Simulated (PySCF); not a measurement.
```xyz
6

O     -0.3127     2.3315    -0.0222
C      0.1084     1.2588    -0.0314
B     -0.7461    -0.8939     0.0690
B      0.5643    -0.1211    -0.0373
H     -1.8012    -1.4143     0.1527
H      1.7095    -0.4368    -0.1117
```

Charge 0, multiplicity 1.

Q: Give the Mulliken and meta-Löwdin atomic charges from r2SCAN-D4/def2-TZVP run with PySCF 2.14.0.

A: 
```
atom  Mulliken (e)  meta-Löwdin (e)
----  ------------  ---------------
O1           -0.12            -0.21
C2            0.29             0.43
B3            0.05             0.14
B4           -0.35            -0.51
H5            0.09             0.06
H6            0.05             0.09
```
